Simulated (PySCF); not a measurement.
## Removal energies of Cf⁸⁸⁺ from EOM-IP-GCCSD

Reference: closed-shell Cf⁸⁸⁺, [Ne]; one electron is removed. Calculated with PySCF 2.14, two-component X2C-1e with screened spin-orbit coupling, an uncontracted even-tempered set (16 s from 22 bohr⁻², ratio 2.6; 14 p from 29 bohr⁻², ratio 2.6; 6 d from 29 bohr⁻², ratio 2.8; 3 f from 590 bohr⁻², ratio 2.8); frozen 1s2; the 48 highest virtual spinors dropped; of the others 52 kept and the rest restored at second order. No Breit or QED terms. Binding energies in eV.

| level | Koopmans | second order | EOM-CCSD |
| --- | --- | --- | --- |
| 2s1/2 | 35249.1 | 35244.8 | 35244.8 |
| 2p1/2 | 34485.9 | 34481.8 | 34481.9 |
| 2p3/2 | 29067.6 | 29065.9 | 29065.9 |

For comparison, the ionisation energy of Cf⁸⁸⁺ is 29000 ± 300 eV (theoretical estimate listed by NIST; NIST Atomic Spectra Database, ionization energies).
